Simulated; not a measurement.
Computed with an electronic-structure code on PBE0-D4/def2-TZVP structures; ΔE is electronic, products minus reactants. CCSD(T)/CBS is the MP2 limit (def2-TZVPP, def2-QZVPP) plus CCSD(T) − MP2 in def2-TZVPP, frozen cores. This one scheme is used for every species. Functionals use def2-TZVPP. One conformer a species, not always the lowest.

`BC[SiH](C)Cl` + `CF` → `C[SiH](Cl)CF` + `BC`  (formal exchange of groups at the Si–C bond)

```tsv
level	ΔE (kJ/mol)
PBE0	32.8
CCSD(T)/def2-TZVPP	37.4
```

Q: What does CCSD(T)/CBS give? (Estimate.)

A: The calculation gave: +36.7 kJ/mol. The listed levels differ from it by -3.9, 0.7 kJ/mol.

Largest T1 diagnostic among the species: 0.010.

The D4 term adds +5.0 kJ/mol with B3LYP and +2.8 kJ/mol with PBE0; it sums over pairs of atoms, weighted by their polarisabilities, and B3LYP, whose exchange is more repulsive, gets the larger term. In def2-TZVPP, CCSD(T) changes the Hartree–Fock value by +7.3 kJ/mol (the triples alone add +1.5 kJ/mol) and MP2 changes it by +11.4 kJ/mol.

B3LYP here is the variant with VWN-RPA as its local correlation; programs differ in this.

CCSD(T)/CBS has its own doubt, a few kJ/mol and more with outer-core shells, so smaller differences from it don't rank the levels.

Wall times of runs on species here (5 to 13 atoms): PBE0-D4/def2-TZVPP single point (4 runs), 0.55 to 4.2 s each; CCSD(T)/def2-TZVPP single point (4 runs), 1.5 s to 3.9 min each. They ran on 2 to 4 threads of Arm Neoverse V1 or Intel Xeon 6975P-C (where recorded). Some hosts were shared with other jobs. The program was a development build.
